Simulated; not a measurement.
Reaction (substitution at a C–O bond): `NC(O)[SeH]` + H₂S → `NC(S)[SeH]` + H₂O

Isolated molecules relaxed with PBE0-D4/def2-TZVP; ΔE leaves out vibrations. CCSD(T)/CBS is the MP2 limit (def2-TZVPP, def2-QZVPP) plus CCSD(T) − MP2 in def2-TZVPP, frozen cores. This one scheme is used for every species. DFT in def2-TZVPP. For Se outer-core shells are correlated without core-valence functions, which leaves a few kJ/mol of doubt a bond. Scalar relativity is left out up to krypton. One conformer a species, not always the lowest.

Is it downhill or uphill in electronic energy at CCSD(T)/CBS, and by how much? (Best estimate.)

Computed: Downhill: ΔE = -22.6 kJ/mol.

What do these levels give: LDA (SPW92), revPBE-D4, CAM-B3LYP-D4, r2SCAN, r2SCANh, LC-ωPBE, RPA@PBE/def2-TZVPP, HF/def2-SVP, SCS-MP2/def2-TZVPP, CCSD/def2-TZVPP, MP2/def2-QZVPP, CCSD/CBS(def2)? (Best estimate.)

The calculation gave: LDA (SPW92) -5.6, revPBE-D4 -15.4, CAM-B3LYP-D4 -6.5, r2SCAN -5.5, r2SCANh -6.6, LC-ωPBE -10.9, RPA@PBE/def2-TZVPP -11.7, HF/def2-SVP 17.9, SCS-MP2/def2-TZVPP -19.6, CCSD/def2-TZVPP -12.6, MP2/def2-QZVPP -30.2, CCSD/CBS(def2) -20.3 kJ/mol.

Largest T1 diagnostic among the species: 0.010.

At CCSD(T), def2-SVP lies +26.7 kJ/mol from the extrapolated value and def2-TZVPP +7.7 kJ/mol. Leaving LDA and LC-ωPBE aside and taking each functional with its dispersion term where it has one, the values, not all of them listed here, spread over 10.5 kJ/mol, from PBE-QIDH to B97M-V. The D4 term adds −7.8 kJ/mol with B3LYP and −4.0 kJ/mol with PBE0; it sums over pairs of atoms, weighted by their polarisabilities, and B3LYP, whose exchange is more repulsive, gets the larger term.

B3LYP here is the variant with VWN-RPA as its local correlation; programs differ in this.

Wall-clock times of runs on species here (3 to 9 atoms): revPBE-D4/def2-TZVPP single point (4 runs), 0.15 to 1.5 s each on 2 to 4 threads; B3LYP-D4/def2-TZVPP single point (4 runs), 0.25 to 3.3 s each on 2 to 4 threads; CCSD(T)/def2-QZVPP single point (2 runs), 1.4 to 8 s each on 2 threads; PBE0-D4/def2-TZVP vibrational analysis (4 runs), 0.8 to 91 s each on 2 to 4 threads. The processor was Arm Neoverse V2 (where recorded). Some hosts were shared, and the program was a development build.
